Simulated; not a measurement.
Reactions of F3H4NO2Si2 (`O[SiH](F)N[Si](O)(F)F`).

Gas-phase electronic energies from the program, PBE0-D4/def2-TZVP geometries. CBS: MP2 limit from def2 TZ/QZ plus the TZ coupled-cluster correction, frozen cores. This one scheme is used for every species. DFT in def2-TZVPP. B3LYP here is the variant with VWN-RPA as its local correlation; programs differ in this. Each species was taken in one conformer, which may not be the lowest.

```
                                                                            reaction  HF/CBS(def2) (kcal/mol)  CCSD/CBS(def2) (kcal/mol)  B3LYP-D4 (kcal/mol)  ωB97X-V (kcal/mol)
 `O[SiH](F)N[Si](O)(F)F` + `N[SiH](O)Cl` → `O[Si@H](F)N[Si@H](O)Cl` + `N[Si](O)(F)F`                     -0.2                       -0.9                 -1.2                -1.0
                       `O[SiH](F)N[Si](O)(F)F` + NH₃ → `N[SiH](O)F` + `N[Si](O)(F)F`                      0.7                        2.0                  2.7                 2.1
                       `O[SiH](F)N[Si](O)(F)F` + H–F → `O[Si](F)(F)F` + `N[SiH](O)F`                    -21.3                      -16.5                -15.6               -16.2
     `O[SiH](F)N[Si](O)(F)F` + `O[SiH](O)O` → `O[SiH](O)O[Si](O)(F)F` + `N[SiH](O)F`                    -16.3                      -14.0                -13.8               -13.2
                                 `O[SiH](F)N[Si](O)(F)F` → `N[Si](O)(F)F` + `O[Si]F`                     53.5                       53.0                 50.5                53.8
                       `O[SiH](F)N[Si](O)(F)F` + H₂O → `O[Si](O)(F)F` + `N[SiH](O)F`                    -10.9                       -7.6                 -7.1                -7.7
`O[SiH](F)N[Si](O)(F)F` + `C=C[SiH2]O` → `C=C[Si@@H](O)[Si@@H](O)F` + `N[Si](O)(F)F`                     28.1                       24.8                 23.2                23.4
```

(1) Give the CCSD(T)/CBS values in the same order. (Estimate.)

Largest T1 diagnostic: 0.015, for `O[Si]F`.

Answers

(1) The calculation gave: -1.1, 2.4, -15.8, -13.6, 53.0, -7.0, 24.4 kcal/mol.

Wall times of runs on species here (2 to 14 atoms): PBE0-D4/def2-TZVPP single point (15 runs), 0.15 to 6.5 s each on 2 threads, plus one NVIDIA H100 GPU for 4 of the runs; wB97X-V/def2-TZVPP single point (15 runs), 0.4 to 23 s each on 2 threads, plus one NVIDIA H100 GPU for 4 of the runs; CCSD(T)/def2-TZVPP single point (15 runs), 0.25 s to 2.8 min each on 2 threads, plus one NVIDIA H100 GPU for 5 of the runs; PBE0-D4/def2-TZVP vibrational analysis (11 runs), 0.8 s to 4 min each on 2 threads. The processor was AMD EPYC 7R13 (where recorded). Some hosts and some GPUs were shared, and the program was a development build.
